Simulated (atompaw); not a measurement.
Building the PAW (atompaw) potential for Ca (Z = 20) (PBE, scalar-relativistic).

- Element: Ca (Z = 20)
- Generator: atompaw 4.2.0.5
- Type: PAW
- Functional: PBE
- Relativity: scalar-relativistic
- Frozen core: [Ne] 3s2
- Valence charge: 8
- Reference configuration: 3p6 3d0 4s1 4p0 (charge +1)
- Partial waves: 4s (bound): rc 2.90 bohr; 4s channel at 1.45 Ry: rc 2.90 bohr; 3p (bound): rc 2.05 bohr; 4p (bound, empty): rc 2.90 bohr; 3d (bound, empty): rc 2.90 bohr; 3d channel at 2.4 Ry: rc 2.90 bohr
- Local potential: ultrasoft scheme with l = 3 at 1 Ry, radius 2.80 bohr
- Core correction: smooth core density matched at 2.45 bohr
- Augmentation charge: besselshape compensation charge, radius 2.15 bohr; PAW radius 2.90 bohr; waves and projectors: custom polynom gramschmidtortho

All-electron outer shells of the reference configuration (PBE, scalar-relativistic, ld1.x):

```
shell  level (eV)  outermost node (bohr)  outermost maximum (bohr)
   3s      -53.99                   0.45                      0.99
   3p      -34.88                   0.42                      1.04
   4s       -8.96                   1.42                      3.13
   3d       -8.34                      –                      1.24
   4p       -5.93                   1.60                      3.83
```

What the tests gave:

- Cutoffs needed: 18 Ry and 35 Ry (the cutoffs (Ry, on a coarse ladder) from which the occupation-weighted sum of valence levels, in a spherical-Bessel basis at the reference potential, stays within 10 and 1 mRy of its value at 400 Ry)
- Ghost test: ghost state, extra bound levels that the all-electron valence spectrum of the same l lacks: s at -43.8 eV; a true bound ghost makes a file unfit for plane-wave use (spherical-Bessel basis up to 400 Ry, 20 bohr box)
- Lowest eigenvalue of the overlap operator: 0.12 (s channel)
- Overlap eigenvalues printed by atompaw (projector basis): 8.43e-05, 0.983, 3.03, 5.73, 146, 184
- Share of each valence orbital outside the PAW sphere: 4s 69 %, 3p 1 %, 4p 85 %, 3d 17 %

Generation and tests took about 2 s on one core of a shared server CPU.
